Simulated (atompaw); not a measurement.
einsteinium PAW (atompaw): all-electron and pseudo phase curves

| Item | Value |
| --- | --- |
| Element | Es |
| Generator | atompaw 4.2.0.5 |
| Type | PAW |
| Functional | PBE |
| Relativity | scalar-relativistic |
| Frozen core | [Xe] 4f14 5d10 |
| Valence charge | 21 |
| Reference configuration | 5f10 6s2 6p6 6d1 7s2 7p0 |
| Partial waves | 6s (bound); 7s (bound); 6p (bound); 7p (bound, empty); 6d (bound); 6d channel at 0.7 Ry; 5f (bound); 5f channel at -0.1 Ry |
| Local potential | bessel scheme, radius 3.00 bohr |
| Core correction | smooth core density matched at 2.55 bohr |
| Augmentation charge | besselshape compensation charge, radius 2.25 bohr; PAW radius 3.00 bohr; waves and projectors: bloechl |

The phase is arctan(r·u′/u) with u = r·R(r), unwrapped; energies in Ry, scanned from -7 to 5 Ry. A pole is an energy at which the radial function vanishes at the test radius. The pseudo phase is shifted by a multiple of π to meet the all-electron one at the reference energy, and phase errors are pseudo minus all-electron; the curves can meet again beyond the range given. Levels narrower than the energy grid can be missing from the lists of poles.

```csv
channel,radius (bohr),reference energy (Ry),"poles, all-electron","poles, pseudo",unbroken range about the reference energy with phases within 0.05 rad,phase error 1 Ry above the reference energy (rad)
s,3.02,-0.35,"-4.55, 1.72","-4.55, 1.72",below 4.3,+0.000
p,3.02,-0.08,"-1.91, 3.56","-1.91, 3.60",the whole range,+0.003
d,3.02,-0.13,0.69,0.69,the whole range,+0.000
f,3.02,-0.66,"-0.63, 3.60","-0.63, 4.21",below 1.3,+0.000
```

Phases in the s channel:

```csv
E (Ry),all-electron,pseudo
-7.00,1.436,1.436
-6.52,1.430,1.430
-6.04,1.423,1.423
-5.56,1.413,1.414
-5.08,1.400,1.400
-4.60,1.004,1.004
-4.12,-1.742,-1.742
-3.64,-1.762,-1.762
-3.16,-1.784,-1.784
-2.68,-1.811,-1.811
-2.20,-1.849,-1.849
-1.72,-1.909,-1.909
-1.24,-2.020,-2.020
-0.76,-2.295,-2.295
-0.28,-3.248,-3.248
0.20,-4.229,-4.228
0.68,-4.515,-4.515
1.16,-4.634,-4.634
1.64,-4.703,-4.704
2.12,-4.754,-4.755
2.60,-4.799,-4.801
3.08,-4.848,-4.851
3.56,-4.911,-4.920
4.04,-5.012,-5.037
4.52,-5.234,-5.339
5.00,-5.993,-6.480
```

The atompaw run behind this took 20 s on one thread (processor not recorded).
